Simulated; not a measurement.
I2+, 51 electrons, occupied as [Kr] 4d10 5s2 5p2.75 6s0.25 (fractional occupations, a model configuration). All-electron calculation, Dirac Kohn-Sham, LDA (Slater exchange, VWN5 correlation), spin-unpolarised, spherical densities, finite nucleus; open shells fill j = l - 1/2 first; Fermi nuclear charge, rms radius 4.75 fm. Program: a radial shooting solver on a logarithmic mesh with Libxc functionals.

Normalised radial functions P(r) = r R(r) (large component), r in bohr:

| r | 5p1/2 |
|---|---|
| 0.00372 | 0.0067 |
| 0.005869 | 0.0132 |
| 0.00926 | 0.0260 |
| 0.01461 | 0.0501 |
| 0.02305 | 0.0904 |
| 0.03637 | 0.1426 |
| 0.05738 | 0.1719 |
| 0.09053 | 0.1006 |
| 0.1417 | -0.1055 |
| 0.2236 | -0.2539 |
| 0.3527 | 0.0002 |
| 0.5565 | 0.3810 |
| 0.878 | 0.0901 |
| 1.385 | -0.6080 |
| 2.186 | -0.7428 |
| 3.448 | -0.3216 |
| 5.441 | -0.0440 |
| 8.584 | -0.0011 |
| 13.54 | 0.0000 |

5p1/2: eigenvalue -26.327 eV, 3 radial nodes at r = 0.116, 0.353, 0.932 bohr, <r> = 2.14 bohr, 90 % of the charge inside 3.12 bohr.

Time and hardware: the run behind this needed 0.17 s of wall time on one thread of Arm Neoverse N1. The host was shared with other jobs, which can slow a run.
